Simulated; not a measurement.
All-electron atom: Db V in [Hg] 5f14 6p5.75 6d1.25 (fractional occupations, a model configuration).

All-electron calculation, scalar-relativistic Kohn-Sham, PBEsol, spin-unpolarised, spherical densities, finite nucleus; Fermi nuclear charge, rms radius 5.96 fm (estimated from 0.836 A^(1/3) + 0.57 fm). Program: a radial shooting solver on a logarithmic mesh with Libxc functionals.

Energy parts (Ry):
| part | energy |
|---|---|
| total | -78872.0005 |
| kinetic | 99255.8561 |
| electron-nucleus | -205335.1527 |
| Hartree | 28393.9053 |
| exchange-correlation | -1186.6092 |

Orbitals (lengths in bohr, moments of r in powers of bohr):
| orbital | occ. | eigenvalue (Ry) | <r^2> | <1/r> |
|---|---|---|---|---|
| 1s | 2 | -11878.83 | 0.0001757 | 159.6 |
| 2s | 2 | -2346.845 | 0.002576 | 37.72 |
| 2p | 6 | -1840.448 | 0.002515 | 28.72 |
| 3s | 2 | -619.0399 | 0.01661 | 13.66 |
| 3p | 6 | -482.4391 | 0.01901 | 11.19 |
| 3d | 10 | -387.6319 | 0.01607 | 10.19 |
| 4s | 2 | -171.8773 | 0.07472 | 5.989 |
| 4p | 6 | -127.5273 | 0.09129 | 5.038 |
| 4d | 10 | -91.40217 | 0.09845 | 4.531 |
| 4f | 14 | -56.06537 | 0.09106 | 4.186 |
| 5s | 2 | -43.46772 | 0.2969 | 2.805 |
| 5p | 6 | -29.00036 | 0.3899 | 2.347 |
| 5d | 10 | -16.30332 | 0.5163 | 1.983 |
| 5f | 14 | -4.70388 | 0.9404 | 1.473 |
| 6s | 2 | -9.13606 | 1.361 | 1.213 |
| 6p | 5.75 | -5.62785 | 2.130 | 0.9393 |
| 6d | 1.25 | -2.82739 | 4.247 | 0.6497 |
| 6f | 0 | -1.22098 | 14.95 | 0.3331 |
| 7s | 0 | -2.78425 | 6.914 | 0.5100 |
| 7p | 0 | -1.99957 | 10.95 | 0.4027 |

The highest occupied level is 6d at -38.469 eV. The density falls to 0.001 e/bohr^3 at r = 3.29 bohr.

Cost: the calculation behind this took 0.27 s of wall time on one thread (processor not recorded).
